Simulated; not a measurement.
## Nudged elastic band run: C2H8AlN

input.yaml

```yaml
crystal:
  periodic: [false, false, false]
  atoms:
    - { symbol: Al, position_ang: [-0.775763, -0.374118, -0.884896] }
    - { symbol: H, position_ang: [-1.592778, -0.417923, -2.250302] }
    - { symbol: "N", position_ang: [0.331709, 1.012208, -0.717628] }
    - { symbol: C, position_ang: [1.217187, 1.386106, 0.358389] }
    - { symbol: H, position_ang: [0.369572, 1.678043, -1.484748] }
    - { symbol: C, position_ang: [-0.949543, -1.71883, 0.524941] }
    - { symbol: H, position_ang: [0.966142, 2.368718, 0.800929] }
    - { symbol: H, position_ang: [1.160863, 0.648488, 1.174374] }
    - { symbol: H, position_ang: [2.277485, 1.434144, 0.045927] }
    - { symbol: H, position_ang: [-1.956481, -1.681247, 0.977166] }
    - { symbol: H, position_ang: [-0.217427, -1.598497, 1.33998] }
    - { symbol: H, position_ang: [-0.830966, -2.737192, 0.115768] }
basis:
  gaussian: { orbitals: def2-SVP }
hamiltonian:
  xc: pbe0
neb:
  order_check: false
  images: 7
  f_tol: 0.05
  max_iterations: 60
  final_atoms:
    - { symbol: Al, position_ang: [-0.1370078, -0.59095801, 0.491862] }
    - { symbol: H, position_ang: [-1.28969406, 0.25713581, -2.57406546] }
    - { symbol: "N", position_ang: [0.77955247, 0.75083281, 0.44808592] }
    - { symbol: C, position_ang: [1.5908993, 1.89682917, 0.46552557] }
    - { symbol: H, position_ang: [-0.78127064, 0.5813958, -2.10557968] }
    - { symbol: C, position_ang: [-1.25162963, -2.17469582, 0.47309921] }
    - { symbol: H, position_ang: [1.10113823, 2.77205962, -0.00914164] }
    - { symbol: H, position_ang: [1.86530659, 2.22043172, 1.49049797] }
    - { symbol: H, position_ang: [2.54739238, 1.75383412, -0.0777412] }
    - { symbol: H, position_ang: [-2.25258909, -1.94388208, 0.86791945] }
    - { symbol: H, position_ang: [-0.81259683, -2.97622299, 1.08654083] }
    - { symbol: H, position_ang: [-1.3595009, -2.54686015, -0.55710296] }
  initial_path:
    images:
      - { positions_ang: [[-0.775763, -0.374118, -0.884896], [-1.592778, -0.417923, -2.250302], [0.331709, 1.012208, -0.717628], [1.217187, 1.386106, 0.358389], [0.369572, 1.678043, -1.484748], [-0.949543, -1.71883, 0.524941], [0.966142, 2.368718, 0.800929], [1.160863, 0.648488, 1.174374], [2.277485, 1.434144, 0.045927], [-1.956481, -1.681247, 0.977166], [-0.217427, -1.598497, 1.33998], [-0.830966, -2.737192, 0.115768]] }
      - { positions_ang: [[-0.69604156, -0.40957515, -0.70855082], [-1.3760863, -0.24417616, -2.18711047], [0.37185685, 0.99255454, -0.60415143], [1.26854978, 1.51427494, 0.33749784], [0.25022374, 1.46603417, -1.4793878], [-1.03515645, -1.84345217, 0.51456786], [0.98514786, 2.5056174, 0.63307911], [1.26502283, 0.92478019, 1.21693141], [2.30795459, 1.53176554, -0.02057612], [-1.99667865, -1.77092285, 1.02883684], [-0.2993261, -1.90182635, 1.26195105], [-1.04546658, -2.7651741, 0.00681252]] }
      - { positions_ang: [[-0.61632012, -0.44503231, -0.53220563], [-1.1593946, -0.07042931, -2.12391893], [0.41200469, 0.97290107, -0.49067486], [1.31991256, 1.64244389, 0.31660669], [0.13087548, 1.25402534, -1.4740276], [-1.1207699, -1.96807434, 0.50419471], [1.00415371, 2.6425168, 0.46522922], [1.36918266, 1.20107238, 1.25948883], [2.33842417, 1.62938708, -0.08707924], [-2.03687631, -1.8605987, 1.08050768], [-0.38122519, -2.2051557, 1.18392211], [-1.25996715, -2.79315619, -0.10214297]] }
      - { positions_ang: [[-0.53659868, -0.48048946, -0.35586045], [-0.94270291, 0.10331753, -2.0607274], [0.45215254, 0.95324761, -0.37719828], [1.37127533, 1.77061283, 0.29571553], [0.01152722, 1.0420165, -1.4686674], [-1.20638335, -2.09269652, 0.49382157], [1.02315957, 2.7794162, 0.29737933], [1.47334249, 1.47736457, 1.30204624], [2.36889376, 1.72700862, -0.15358237], [-2.07707396, -1.95027454, 1.13217851], [-0.46312429, -2.50848504, 1.10589316], [-1.47446773, -2.82113829, -0.21109845]] }
      - { positions_ang: [[-0.45687724, -0.51594662, -0.17951526], [-0.72601121, 0.27706438, -1.99753587], [0.49230038, 0.93359414, -0.26372171], [1.42263811, 1.89878177, 0.27482438], [-0.10782104, 0.83000767, -1.4633072], [-1.2919968, -2.21731869, 0.48344842], [1.04216543, 2.9163156, 0.12952944], [1.57750232, 1.75365675, 1.34460365], [2.39936334, 1.82463016, -0.22008549], [-2.11727161, -2.03995039, 1.18384935], [-0.54502338, -2.81181439, 1.02786422], [-1.6889683, -2.84912039, -0.32005393]] }
      - { positions_ang: [[-0.37690988, -0.53469946, -0.01167095], [-0.86693192, 0.27208224, -2.14166827], [0.5641134, 0.88790381, -0.0857698], [1.46470341, 1.89829362, 0.32249968], [-0.27618344, 0.7678547, -1.62387532], [-1.28190501, -2.20666297, 0.48086112], [1.05690863, 2.88025161, 0.09486167], [1.64945339, 1.8703505, 1.38107723], [2.4363706, 1.80693115, -0.18449942], [-2.15110098, -2.01593331, 1.10486688], [-0.61191674, -2.85291654, 1.04253337], [-1.60660145, -2.77355533, -0.37931619]] }
      - { positions_ang: [[-0.29694252, -0.55345231, 0.15617337], [-1.00785264, 0.26710009, -2.28580066], [0.63592643, 0.84221348, 0.09218211], [1.50676871, 1.89780547, 0.37017497], [-0.44454584, 0.70570173, -1.78444344], [-1.27181321, -2.19600725, 0.47827382], [1.07165183, 2.84418761, 0.0601939], [1.72140446, 1.98704424, 1.41755081], [2.47337786, 1.78923214, -0.14891335], [-2.18493035, -1.99191624, 1.0258844], [-0.67881011, -2.89401869, 1.05720252], [-1.5242346, -2.69799027, -0.43857845]] }
      - { positions_ang: [[-0.21697516, -0.57220516, 0.32401768], [-1.14877335, 0.26211795, -2.42993306], [0.70773945, 0.79652315, 0.27013401], [1.548834, 1.89731732, 0.41785027], [-0.61290824, 0.64354876, -1.94501156], [-1.26172142, -2.18535154, 0.47568651], [1.08639503, 2.80812362, 0.02552613], [1.79335552, 2.10373798, 1.45402439], [2.51038512, 1.77153313, -0.11332727], [-2.21875972, -1.96789916, 0.94690192], [-0.74570347, -2.93512084, 1.07187167], [-1.44186775, -2.62242521, -0.49784071]] }
      - { positions_ang: [[-0.1370078, -0.59095801, 0.491862], [-1.28969406, 0.25713581, -2.57406546], [0.77955247, 0.75083281, 0.44808592], [1.5908993, 1.89682917, 0.46552557], [-0.78127064, 0.5813958, -2.10557968], [-1.25162963, -2.17469582, 0.47309921], [1.10113823, 2.77205962, -0.00914164], [1.86530659, 2.22043172, 1.49049797], [2.54739238, 1.75383412, -0.0777412], [-2.25258909, -1.94388208, 0.86791945], [-0.81259683, -2.97622299, 1.08654083], [-1.3595009, -2.54686015, -0.55710296]] }
```

Command:

```bash
$ dft run input.yaml --threads 2 --pin off --max-ram 3072MiB --backend cpu --events-out ev --progress --plain --runs-dir out
```

Output, in part (warnings, iteration lines, the closing report on the highest movable image, with atoms numbered from 0):

```
NEB end point (image 0): max|allowed force component| = 2.470e-2 eV/Å (the criterion of neb.relax_end_points is 1.000e-2)
NEB end point (image 8): max|allowed force component| = 2.335e-2 eV/Å (the criterion of neb.relax_end_points is 1.000e-2)
NEB iter   1: max|band force component| = 3.128e0 eV/Å  barrier→ = 3.4027 eV  barrier← = 0.5437 eV  Δτ_max = 0.2000 Å  (232 SCF iters)
NEB iter   2: max|band force component| = 2.343e0 eV/Å  barrier→ = 3.1312 eV  barrier← = 0.2722 eV  Δτ_max = 0.2000 Å  (198 SCF iters)
NEB iter   3: max|band force component| = 2.765e0 eV/Å  barrier→ = 3.0583 eV  barrier← = 0.1993 eV  Δτ_max = 0.0993 Å  (195 SCF iters)
NEB iter   4: max|band force component| = 5.730e-1 eV/Å  barrier→ = 3.0456 eV  barrier← = 0.1867 eV  Δτ_max = 0.1277 Å  (188 SCF iters)
NEB iter   5: max|band force component| = 1.847e0 eV/Å  barrier→ = 3.0391 eV  barrier← = 0.1802 eV  Δτ_max = 0.0651 Å  (187 SCF iters)
NEB iter   6: max|band force component| = 3.787e-1 eV/Å  barrier→ = 2.9979 eV  barrier← = 0.1389 eV  CI = image 5  Δτ_max = 0.1212 Å  (182 SCF iters)
NEB iter   7: max|band force component| = 2.351e-1 eV/Å  barrier→ = 3.0473 eV  barrier← = 0.1883 eV  CI = image 5  Δτ_max = 0.0353 Å  (183 SCF iters)
NEB iter   8: max|band force component| = 1.108e-1 eV/Å  barrier→ = 3.0468 eV  barrier← = 0.1878 eV  CI = image 5  Δτ_max = 0.0294 Å  (179 SCF iters)
NEB iter   9: max|band force component| = 4.116e-2 eV/Å  barrier→ = 3.0463 eV  barrier← = 0.1873 eV  CI = image 5  Δτ_max = 0.0000 Å  (362 SCF iters)
Total energy: -10276.76531872 eV, -377.6641596213 hartree
Atom 0 at    -0.348942    -0.469998    -0.038248 Å, force    -0.008859    -0.013400     0.010965 eV/Å
Atom 1 at    -0.928212    -0.056015    -1.845295 Å, force    -0.002768     0.004707     0.001304 eV/Å
Atom 2 at     0.563925     0.928664    -0.126342 Å, force     0.014401    -0.001089    -0.026664 eV/Å
Atom 3 at     1.474151     1.911603     0.326133 Å, force     0.000005     0.014926     0.023595 eV/Å
Atom 4 at    -0.379457     0.532708    -1.547651 Å, force    -0.000026    -0.001487    -0.004378 eV/Å
Atom 5 at    -1.269923    -2.123699     0.404144 Å, force    -0.006683     0.000094    -0.004847 eV/Å
Atom 6 at     1.071014     2.937105     0.198591 Å, force     0.000963    -0.002143     0.003010 eV/Å
Atom 7 at     1.756811     1.825230     1.395140 Å, force     0.001213    -0.002347    -0.007050 eV/Å
Atom 8 at     2.425625     1.891440    -0.243690 Å, force    -0.002889     0.000017    -0.001829 eV/Å
Atom 9 at    -2.200280    -1.924703     0.959569 Å, force    -0.000459    -0.001696    -0.003173 eV/Å
Atom 10 at    -0.633083    -2.771555     1.027566 Å, force     0.002573     0.002946     0.002729 eV/Å
Atom 11 at    -1.531630    -2.680880    -0.510017 Å, force     0.002528    -0.000526     0.006339 eV/Å
Dipole moment:    -0.273112    -0.414635     0.011894 e Å
```

The forces met the threshold. Neighbouring images differ by up to 1.9 eV, so the band resolves the path poorly. A vibrational analysis at the climbing image gives one clearly imaginary mode, 550i cm⁻¹, and a faint second one (24i cm⁻¹) that may be numerical noise or a soft torsion: probably a first-order saddle point. The orbitals stay closed-shell, which can raise the energy where a bond breaks towards radicals; this wasn't checked here.

Final band (atoms are numbered from 1 in the order of the input):

| image | path coordinate (Å) | energy (kcal/mol) | Al1–H2 (Å) | N3–H5 (Å) | H2–H5 (Å) |
| --- | --- | --- | --- | --- | --- |
| 0 | 0.00 | 0.0 | 1.59 | 1.02 | 2.97 |
| 1 | 0.78 | 0.6 | 1.59 | 1.02 | 2.83 |
| 2 | 1.55 | 3.2 | 1.59 | 1.02 | 2.62 |
| 3 | 2.33 | 8.2 | 1.59 | 1.02 | 2.32 |
| 4 | 3.11 | 26.9 | 1.65 | 1.08 | 1.64 |
| 5 | 3.88 | 70.2 | 1.94 | 1.75 | 0.86 |
| 6 | 4.52 | 67.6 | 2.41 | 2.32 | 0.78 |
| 7 | 5.16 | 66.0 | 3.02 | 2.81 | 0.77 |
| 8 | 5.79 | 65.9 | 3.38 | 3.00 | 0.76 |

Time of the run: 110 s on 2 threads of Intel(R) Xeon(R) Platinum 8488C (Sapphire Rapids), with other jobs on the host, peak memory 0.22 GiB.
